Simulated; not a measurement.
AlH2(NCS) (CH₂AlNS). Total charge 0; singlet. Geometry r2SCAN-D4/def2-TZVP; atoms count from 1.

```xyz
6

Al   -0.8473    0.8501   -0.5277
H    -1.3316    2.0345    0.3874
H    -1.2951    0.5947   -2.0141
N     0.3152   -0.2981    0.1784
C     1.0783   -1.0786    0.6673
S     2.0806   -2.1026    1.3087
```

Question: Estimate the Mulliken populations from the PBE0/def2-TZVP orbitals of the program.

Answer: 
| atom | charge (e) |
| --- | --- |
| Al1 | 0.37 |
| H2 | -0.08 |
| H3 | -0.08 |
| N4 | -0.21 |
| C5 | 0.16 |
| S6 | -0.17 |
Mulliken values and Mayer orders depend strongly on the basis.

Question: And the Mayer bond orders between bonded heavy atoms (over 0.3)?

Answer: Al1–N4 1.07 (1.78 Å); N4–C5 1.97 (1.20 Å); C5–S6 2.07 (1.57 Å).
